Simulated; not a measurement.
Reactions of `[SiH3][SiH]1NC[SiH2]1`.

Isolated molecules relaxed with PBE0-D4/def2-TZVP; ΔE leaves out vibrations. CBS: MP2 limit from def2 TZ/QZ plus the TZ coupled-cluster correction, frozen cores. This one scheme is used for every species, atoms too. Functionals use def2-TZVPP. No spin–orbit coupling; open shells (•) take unrestricted orbitals. Spin–orbit coupling would lower the free atoms: a little for C, Si. For As outer-core shells are correlated without core-valence functions, so the limit isn't a true one: a few kJ/mol of doubt a bond, and 10 to 20 or more in all where bonds break to atoms. Scalar relativity is left out up to krypton. One conformer a species, not always the lowest.

```json
{"reaction": "`[SiH3][SiH]1NC[SiH2]1` + NH₃ → `N[SiH]1NC[SiH2]1` + SiH₄", "B2PLYP (kcal/mol)": "-17.0", "CCSD(T)/CBS(def2) (kcal/mol)": "-15.7"}
{"reaction": "`[SiH3][SiH]1NC[SiH2]1` → `[SiH3]C1[SiH2]N[SiH2]1`", "B2PLYP (kcal/mol)": "-44.5", "CCSD(T)/CBS(def2) (kcal/mol)": "-46.0"}
{"reaction": "`[SiH3][SiH]1NC[SiH2]1` → C• + 9 H• + N• + 3 Si•", "B2PLYP (kcal/mol)": "1070.4", "CCSD(T)/CBS(def2) (kcal/mol)": "1087.1"}
{"reaction": "`[SiH3][SiH]1NC[SiH2]1` → `C1N[SiH2][SiH2]1` + `[SiH2]`", "B2PLYP (kcal/mol)": "55.4", "CCSD(T)/CBS(def2) (kcal/mol)": "57.1"}
{"reaction": "`[SiH3][SiH]1NC[SiH2]1` → `N[SiH]1C[SiH2][SiH2]1`", "B2PLYP (kcal/mol)": "-26.1", "CCSD(T)/CBS(def2) (kcal/mol)": "-27.6"}
{"reaction": "`[SiH3][SiH]1NC[SiH2]1` + `O[Si]O[SiH3]` → `[SiH3]O[Si]O[SiH3]` + `C1N[SiH2][SiH2]1`", "B2PLYP (kcal/mol)": "-23.1", "CCSD(T)/CBS(def2) (kcal/mol)": "-21.9"}
{"reaction": "`[SiH3][SiH]1NC[SiH2]1` + `[SiH3]C[AsH2]` → `[SiH3]C[AsH][SiH3]` + `C1N[SiH2][SiH2]1`", "B2PLYP (kcal/mol)": "-5.7", "CCSD(T)/CBS(def2) (kcal/mol)": "-5.7"}
{"reaction": "`[SiH3][SiH]1NC[SiH2]1` + `OBN[SiH3]` → `OBN([SiH3])[SiH3]` + `C1N[SiH2][SiH2]1`", "B2PLYP (kcal/mol)": "-10.6", "CCSD(T)/CBS(def2) (kcal/mol)": "-10.9"}
{"reaction": "`[SiH3][SiH]1NC[SiH2]1` → `N[Si@@H]1[SiH2][C@H]1[SiH3]`", "B2PLYP (kcal/mol)": "-7.6", "CCSD(T)/CBS(def2) (kcal/mol)": "-8.5"}
{"reaction": "`[SiH3][SiH]1NC[SiH2]1` + `OC(O)=S` → `OC(=S)O[SiH3]` + `C1N[SiH2][SiH2]1`", "B2PLYP (kcal/mol)": "-22.6", "CCSD(T)/CBS(def2) (kcal/mol)": "-22.1"}
```

Largest T1 diagnostic: 0.016, for `OC(O)=S`.

Wall times of runs on species here (3 to 14 atoms): PBE0-D4/def2-TZVPP single point (17 runs), 0.25 to 6 s each on 2 to 4 threads; PBE0-D4/def2-TZVP relaxation (17 runs), 1.3 to 89 s each on 2 to 4 threads; PBE0-D4/def2-TZVP vibrational analysis (9 runs), 0.9 s to 3.5 min each on 2 to 4 threads; CCSD(T)/def2-TZVPP single point (17 runs), 0.35 s to 16 min each on 2 to 4 threads, plus one NVIDIA H100 GPU for one of the runs. They ran on various AMD EPYC, Arm Neoverse and Intel Xeon processors (where recorded). Some hosts and some GPUs were shared with other jobs. The program was a development build.
